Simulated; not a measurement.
Ideal-gas functions of `[OH][SbH][SiH2][SeH]` at 500 K and 1 bar, from a frequency run at PBE0-D4/def2-TZVP.

Molar mass 249.85 g/mol, point group C1 (symmetry number 1), electronic degeneracy 1, moments of inertia 126.635, 767.399, 871.483 u Å². Harmonic wavenumbers (cm⁻¹, unscaled): 39, 95, 148, 188, 294, 317, 388, 421, 562, 577, 610, 660, 708, 800, 930, 943, 1956, 2200, 2217, 2346, 3883.

Use S(trans) = R[1.5 ln M + 2.5 ln T − 1.1517]; rotational temperatures θ = 24.2544 K / I; S(rot) = R[ln(√π/σ · √(T³/θAθBθC)) + 1.5]; for each mode x = 1.438777 ν̃/T, S = R[x/(eˣ − 1) − ln(1 − e⁻ˣ)] and H = RT x/(eˣ − 1); 1 cm⁻¹ = 0.0119627 kJ/mol; R = 8.31446 J/(mol·K).

Task: By hand: the entropy, in J/(mol·K).

Result: Translation 188.5. Rotation: θ = 0.1915, 0.0316, 0.0278 K, giving 130.9. Vibration, mode by mode: 26.50, 19.12, 15.47, 13.52, 9.95, 9.36, 7.82, 7.21, 5.17, 4.99, 4.63, 4.13, 3.70, 3.00, 2.24, 2.17, 0.20, 0.11, 0.10, 0.08, 0.00, in all 139.5. Electronic 0.0. Sum 458.9 J/(mol·K).

Task: By hand: H − E and G − E in kJ/mol, counted from the electronic energy.

Result: Zero-point energy ½ × 20282 × 0.0119627 = 121.3; thermal vibration 34.0; translation, rotation and pV give 4 RT = 16.6. H − E = 171.9 kJ/mol, and G − E = 171.9 − 500 × 458.9/1000 = -57.5 kJ/mol.

Vibration gives 30 % of the entropy, 61.1 J/(mol·K) of it from the modes under 150 cm⁻¹: soft modes count most, and the harmonic formula is weakest for them. The sum counts one conformer and one mirror image; others add a mixing term.

Wall times of runs on this molecule (9 atoms): PBE0-D4/def2-TZVP relaxation, 33 s; PBE0-D4/def2-TZVP vibrational analysis, 79 s. They ran on 4 threads of AMD EPYC 9R45. The hosts were shared with other jobs. The program was a development build.
